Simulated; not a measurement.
Reactions of `CB([SiH3])Cl`.

Gas-phase electronic energies from the program, PBE0-D4/def2-TZVP geometries. CBS: MP2 limit from def2 TZ/QZ plus the TZ coupled-cluster correction, frozen cores. This one scheme is used for every species. Functionals use def2-TZVPP. B3LYP here is the variant with VWN-RPA as its local correlation; programs differ in this. def2 core potentials past Kr. For Ge, Sn outer-core shells are correlated without core-valence functions, which leaves a few kJ/mol of doubt a bond. Scalar relativity is left out up to krypton. One conformer a species, not always the lowest.

```csv
reaction,CCSD/CBS(def2) (eV),B3LYP-D4 (eV),CCSD(T)/CBS(def2) (eV)
`CB([SiH3])Cl` + `N=C=O` → `CB(Cl)N=C=O` + SiH₄,-1.33,-1.37,-1.31
`CB([SiH3])Cl` + `F[CH2][GeH]1[CH2][O]1` → `[SiH3][GeH]1[CH2][O]1` + `CB(Cl)CF`,-0.81,-0.83,-0.81
`CB([SiH3])Cl` + `NC(F)O[SiH3]` → `FC([SiH3])O[SiH3]` + `CB(N)Cl`,-1.45,-1.46,-1.44
`CB([SiH3])Cl` + `O[SiH](O)C[SiH](O)Cl` → `CB(Cl)[SiH2]O` + `O[SiH](O)C[SiH2]Cl`,0.41,0.44,0.43
`CB([SiH3])Cl` + `O=CCO` → `[SiH3]BCl` + `COCC=O`,1.14,1.12,1.15
`CB([SiH3])Cl` + `C[NH][AlH][OH]` → `CNB(C)[SiH3]` + `[OH][AlH][Cl]`,-1.33,-1.33,-1.33
`CB([SiH3])Cl` + `[OH][Sn]([F])([F])[F]` → `[F][Sn]([F])([F])[O][SiH3]` + `CBCl`,-1.27,-1.19,-1.22
`CB([SiH3])Cl` + `O[SiH3]` → `CB(Cl)O[SiH3]` + SiH₄,-1.70,-1.73,-1.69
`CB([SiH3])Cl` + NH₃ → `CB(N)Cl` + SiH₄,-1.56,-1.59,-1.54
`CB([SiH3])Cl` + `[CH3][AlH][S][GeH3]` → `[CH3][AlH][S][SiH3]` + `C[B](Cl)[GeH3]`,-0.25,-0.21,-0.26
```

Largest T1 diagnostic: 0.018, for `N=C=O`.

Wall-clock times of runs on species here (4 to 15 atoms): PBE0-D4/def2-TZVPP single point (28 runs), 0.45 to 9.5 s each on 2 to 8 threads, plus one NVIDIA H100 GPU for 2 of the runs; PBE0-D4/def2-TZVP vibrational analysis (22 runs), 7.5 s to 7.9 min each on 2 to 8 threads. They ran on various AMD EPYC, Arm Neoverse and Intel Xeon processors (where recorded). Some hosts and some GPUs were shared with other jobs. The program was a development build.
